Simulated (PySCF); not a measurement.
A side-by-side comparison of computed properties.

First species: N-methyltrifluoroacetamide, C3H4F3NO.
SMILES: `CNC(=O)C(F)(F)F`

Second species: C4H6FPS.
Cartesian coordinates in Å at the GFN2-xTB level; atoms count from 1:
```xyz
13
C4H6FPS angstrom
F     -1.811   -1.945    0.418
C     -0.843   -1.042    0.193
C      0.420   -1.227    0.542
C      1.353   -0.111    0.190
P      0.220    1.313   -0.162
S      0.724    2.657   -1.445
C     -1.240    0.225   -0.498
H      0.779   -2.118    1.029
H      2.062    0.119    0.989
H      1.931   -0.335   -0.715
H     -0.074    1.752    1.137
H     -1.346    0.079   -1.579
H     -2.179    0.633   -0.117
```

Levels: PBE0/def2-SVPD for HOMO energy, LUMO energy, HOMO–LUMO gap and static isotropic polarisability; TDDFT PBE0/def2-SVPD for lowest singlet excitation; TDA PBE0/def2-SVPD for lowest triplet excitation (Tamm–Dancoff). Geometries: GFN2-xTB. All species are isolated and taken at one optimised geometry, non-relativistic unless stated. Electronic properties by PySCF.

The conformers computed, where there is a choice (atom-mapped SMILES and torsion angles):
- `[CH3:1][NH:2][C:3](=[O:4])[C:5]([F:6])([F:7])[F:8]`: C1–N2–C3–O4 0°, N2–C3–C5–F6 60°

The conformers of `FC1=CC[P@@H](=S)C1` aren't listed.

Which has the higher LUMO energy?

The second: -0.39 eV against -0.48 eV, a difference of 0.09 eV.

Which has the higher HOMO energy?

The second: -6.88 eV against -8.28 eV, a difference of 1.40 eV.

Which has the higher T1 energy?

The first: 5.00 eV against 4.33 eV, a difference of 0.67 eV.

Which of the two has the higher static isotropic polarisability, and by how much?

The second: 90.6 au against 51.5 au, a difference of 39.1 au.

Which has the higher S1 energy?

The first: 5.69 eV against 5.38 eV, a difference of 0.31 eV.

Which of the two has the higher HOMO–LUMO gap, and by how much?

The first: 7.80 eV against 6.49 eV, a difference of 1.31 eV.

On the first: The vertical singlet–triplet gap S1 − T1 is 0.69 eV (TDDFT singlet less Tamm–Dancoff triplet; S1: HOMO−1→LUMO, weight 0.99; T1: HOMO→LUMO, weight 0.96). No computed singlet falls in the visible range (750 to 380 nm, 1.65 to 3.26 eV); S1 lies 2.43 eV above its blue end.

On the second: In wavenumbers S1 is 43400 cm⁻¹ (1 eV = 8065.54 cm⁻¹). S1 lies 1.11 eV below the HOMO–LUMO gap.

Of two timed runs behind this (TDDFT PBE0/def2-SVPD; inputs of 12 to 13 atoms), the shorter took 27 s of wall time and the longer 93 s, on one thread of Arm Neoverse V1 (where recorded). Some hosts were shared with other jobs, which can slow a run.
